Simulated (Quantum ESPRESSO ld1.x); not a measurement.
Am II, 94 electrons, occupied as [Rn] 5f6 7s2 (not the ground configuration). Calculated with ld1.x of Quantum ESPRESSO 7.5: Dirac Kohn-Sham, LDA (Slater exchange, Perdew-Zunger correlation), spin-unpolarised, spherical densities, point nucleus; open shells fill j = l - 1/2 first.

Spin-orbit splittings of the eigenvalues, e(l+1/2) - e(l-1/2), with zeta = 2 splitting/(2l+1) and mean radii in bohr:

shell  occ.  splitting (eV)  zeta (eV)  <r> j=l-1/2  <r> j=l+1/2
2p        6            4494       2996      0.04333      0.05399
3p        6            1044      696.2       0.1314       0.1506
3d       10           207.9      83.17       0.1296       0.1351
4p        6           277.0      184.6       0.3016       0.3391
4d       10           50.35      20.14       0.3343       0.3454
4f       14           13.48      3.853       0.3314       0.3368
5p        6           68.58      45.72       0.6487       0.7289
5d       10           10.21      4.084       0.8080       0.8360
5f        6           1.245     0.3557        1.260        1.300
6p        6           11.23      7.485        1.532        1.778

The run behind this took 1 s (wall time) on one thread (processor not recorded).
